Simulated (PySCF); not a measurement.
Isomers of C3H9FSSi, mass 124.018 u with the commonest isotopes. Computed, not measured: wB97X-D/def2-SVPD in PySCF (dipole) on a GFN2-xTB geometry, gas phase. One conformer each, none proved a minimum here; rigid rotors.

Question: Order these by out-of-plane moment Σ m c² = (Ia + Ib − Ic)/2, largest first.
A. `[CH3:1][CH2:2][Si@@H:3]([F:4])[S:5][CH3:6]` with C1–C2–Si3–F4 63°, C2–Si3–S5–C6 -166°
B. `[F:1][CH2:2][S:3][CH2:4][CH2:5][SiH3:6]` with F1–C2–S3–C4 -79°, C2–S3–C4–C5 68°, S3–C4–C5–Si6 51°
C. `[CH3:1][Si:2]([CH3:3])([SH:4])[CH2:5][F:6]` with C1–Si2–S4–H -62°, C1–Si2–C5–F6 63°

Answer: C (84.40 u·Å²), B (52.98 u·Å²), A (16.59 u·Å²).

Question: Order these by dipole moment, largest first.
A. `[CH3:1][CH2:2][Si@@H:3]([F:4])[S:5][CH3:6]` with C1–C2–Si3–F4 63°, C2–Si3–S5–C6 -166°
B. `[CH3:1][Si:2]([CH3:3])([SH:4])[CH2:5][F:6]` with C1–Si2–S4–H -62°, C1–Si2–C5–F6 63°
C. `[F:1][CH2:2][S:3][CH2:4][CH2:5][SiH3:6]` with F1–C2–S3–C4 -79°, C2–S3–C4–C5 68°, S3–C4–C5–Si6 51°
D. `[F:1][CH2:2][SiH2:3][CH2:4][CH2:5][SH:6]` with F1–C2–Si3–C4 64°, C2–Si3–C4–C5 -61°, Si3–C4–C5–S6 178°, C4–C5–S6–H 64°
E. `[CH3:1][CH:2]([CH3:3])[Si@@H:4]([F:5])[SH:6]` with C1–C2–Si4–F5 -173°, C2–Si4–S6–H -149°

Answer: D (2.67 D), C (2.13 D), E (1.59 D), B (1.46 D), A (0.94 D).

Question: Order these by rotational constant A, smallest first.
A. `[CH3:1][Si:2]([CH3:3])([SH:4])[CH2:5][F:6]` with C1–Si2–S4–H -62°, C1–Si2–C5–F6 63°
B. `[F:1][CH2:2][S:3][CH2:4][CH2:5][SiH3:6]` with F1–C2–S3–C4 -79°, C2–S3–C4–C5 68°, S3–C4–C5–Si6 51°
C. `[F:1][CH2:2][SiH2:3][CH2:4][CH2:5][SH:6]` with F1–C2–Si3–C4 64°, C2–Si3–C4–C5 -61°, Si3–C4–C5–S6 178°, C4–C5–S6–H 64°
D. `[CH3:1][CH2:2][Si@@H:3]([F:4])[S:5][CH3:6]` with C1–C2–Si3–F4 63°, C2–Si3–S5–C6 -166°

Answer: A (2593 MHz), B (2994 MHz), C (3872 MHz), D (4650 MHz).

```
          SMILES  point group  Ia (u·Å²)  Ib (u·Å²)  Ic (u·Å²)      κ  μa (D)  μb (D)  μc (D)
  CC[Si@@H](F)SC           C1     108.68     403.83     479.33  -0.89    0.47    0.24    0.77
     FC[SiH2]CCS           C1     130.53     521.24     618.59  -0.90    1.64    2.09    0.24
     FCSCC[SiH3]           C1     168.77     335.30     398.11  -0.72    0.67    1.09    1.70
CC(C)[Si@@H](F)S           C1     167.55     314.73     449.65  -0.49    1.43    0.56    0.39
   C[Si](C)(S)CF           Cs     194.90     357.43     383.52  -0.85    0.59    1.34    0.00
```

Timing: 5 timed runs behind this (TDDFT wB97X-D/def2-SVPD; inputs of 15 atoms) needed 52 to 79 s of wall time each (median 69 s), on one thread of Arm Neoverse N1 or Arm Neoverse V1. The hosts were shared with other jobs, which can slow a run.
